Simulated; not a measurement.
All-electron atom: the radium ion Ra4+ in [Hg] 6p(up 3, down 1). All-electron calculation, scalar-relativistic Kohn-Sham, SCAN, spin-polarised, spherical densities, finite nucleus; meta-GGA in the generalised Kohn-Sham scheme; Fermi nuclear charge, rms radius 5.7211 fm. Program: a radial shooting solver on a logarithmic mesh with Libxc functionals.

Radial electron density D(r) = 4 pi r^2 rho(r):

r (bohr),D(r) (e/bohr),spin D(r)
0.0008861,14.85,-0.0000535
0.001032,18.29,-0.0000637
0.001191,22.18,-0.0000741
0.001376,26.78,-0.0000843
0.001602,32.49,-0.0000936
0.00185,38.77,-0.0000984
0.002154,46.36,-0.0000951
0.002487,54.47,-0.0000775
0.002895,63.93,-0.0000323
0.003344,73.58,0.0000517
0.003862,83.65,0.000200
0.004496,94.33,0.000465
0.005192,104.0,0.000873
0.006044,112.9,0.00155
0.006981,119.6,0.00254
0.008062,124.0,0.00399
0.009385,125.5,0.00623
0.01084,124.0,0.00921
0.01262,120.0,0.0135
0.01457,115.3,0.0188
0.01683,111.5,0.0252
0.01959,111.0,0.0329
0.02263,115.6,0.0402
0.02634,126.7,0.0463
0.03042,141.6,0.0486
0.03541,157.8,0.0450
0.0409,168.4,0.0349
0.04723,170.1,0.0195
0.05499,161.4,0.00287
0.06351,147.4,-0.00448
0.07393,136.0,0.00547
0.08538,135.6,0.0331
0.09861,146.1,0.0679
0.1148,159.7,0.0882
0.1326,161.4,0.0721
0.1543,144.4,0.0259
0.1782,118.4,-0.00427
0.2075,98.65,0.0250
0.2396,97.86,0.105
0.2768,108.6,0.168
0.3222,114.1,0.134
0.3721,102.1,0.0324
0.4332,76.23,-0.00579
0.5003,53.15,0.128
0.5777,39.95,0.332
0.6726,34.80,0.411
0.7768,31.80,0.248
0.9043,26.13,-0.0241
1.044,19.18,-0.0195
1.206,13.31,0.407
1.404,9.300,1.00
1.622,6.938,1.44
1.888,4.973,1.51
2.18,3.224,1.18
2.538,1.681,0.674
2.931,0.7191,0.300
3.385,0.2369,0.1000
3.941,0.05331,0.0221
4.551,0.009254,0.00368
5.298,0.0009732,0.000360

D(r) has 4 maxima, at r = 0.00931, 0.0450, 0.125, 0.315 bohr, and minima at 0.0185, 0.0801, 0.225 bohr, inside which lie 1.85, 10.94, 30.17 electrons.

Timing: the calculation behind this needed 0.46 s of wall time on one thread (processor not recorded).
